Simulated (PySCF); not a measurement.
# Unknowns

One conformer, one averaged value for each set of equivalent atoms, non-relativistic Hamiltonian, no solvent model. GIAO PBE0/pcSseg-1 shieldings; geometry: GFN2-xTB; PySCF 2.14.

Referencing at the same level of theory: TMS for $^{1}$H and $^{13}$C. Where no couplings were computed, multiplicities follow the n + 1 count of equivalent neighbours, and m marks all less simple cases (inequivalent or close neighbours, rings, F or P nearby). Shifts are as computed. Against solution values, carbons near 30 ppm lie about +3 ppm off and those near 130 ppm about +5 ppm. Of 1309 compounds with measured shifts, 239 miss one by over three times the rms of a fit or turn the order of signals round; such compounds aren't used in these exercises.

Question: C₆H₁₄Si₃. $^{1}$H NMR (400 MHz, computed): δ 4.75 (m, 1H), 4.64 (m, 1H), 4.53 (m, 1H), 4.48 (m, 1H), 4.48 (m, 1H), 4.47 (m, 1H), 1.70 (d, 3H), 1.38 (m, 1H), 1.35 (m, 1H), 0.56 (m, 1H), 0.31 (m, 1H), -0.38 (m, 1H). $^{13}$C{$^{1}$H} NMR (computed): δ 90.7, 73.0, 16.7, 3.8, -2.5, -14.3. Identify the compound.

Answer: `C#C[C@@H]1[SiH2]C[SiH2][C@H](C)[SiH2]1`. Rings plus π bonds: 3 (1 ring in the answer). 6 carbon signals for 6 carbons: no two carbons are equivalent. Carbon types of the structure: 1 × C, 3 × CH, 1 × CH2, 1 × CH3, leaving 6 H on heteroatoms. δC 90.7: alkyne carbon; sp carbons lie upfield of alkene carbons because the cylindrical π system leaves one tensor component strongly shielded. δC 73.0: terminal alkyne carbon; the triple bond shields along its axis, which puts it between sp3 and sp2 carbons. δH 1.35: hydrogen on a terminal alkyne carbon; it lies on the axis of the triple bond, in its shielding cone. δH 0.56, -0.38: hydrogen on an sp3 CH2 bonded to 2 Si; an electropositive neighbour shields it, as in TMS itself.

This is the structure that produced the data.

Question: C₅H₁₄N₂Si. $^{1}$H NMR (300 MHz, computed): δ 5.24 (m, 1H), 3.16 (m, 1H), 2.94 (m, 1H), 2.72 (s, 6H), 2.62 (s, 3H), 1.47 (m, 1H), 1.13 (m, 1H). $^{13}$C{$^{1}$H} NMR (computed): δ 48.8 (CH2), 38.8 (CH3), 35.9 (CH3), 18.0 (CH2). Give a structure.

Answer: `CN(C)[Si@H]1CCN1C`. The formula gives 1 degree of unsaturation (1 ring in the answer). 4 carbon signals for 5 carbons: some carbons are equivalent by symmetry or fast rotation. Carbon types of the structure: 2 × CH2, 3 × CH3, leaving 1 H on heteroatoms. δC 48.8: sp3 CH2 bonded to N; the inductive effect lowers its shielding. δC 38.8, 35.9: methyl carbon bonded to N; pulled downfield by the heteroatom. δH 3.16, 2.94: hydrogen on an sp3 CH2 bonded to N; its carbon carries N, an electronegative neighbour. δH 2.72, 2.62: hydrogen on a methyl carbon bonded to N; its carbon carries N, an electronegative neighbour.

This is the structure that produced the data.

Timing: of two timed runs behind this (PBE0/pcSseg-1 NMR shielding; inputs of 22 to 23 atoms), the shorter took 95 s of wall time and the longer 1.9 min, on one thread of Arm Neoverse N1. The hosts were shared with other jobs, which can slow a run.
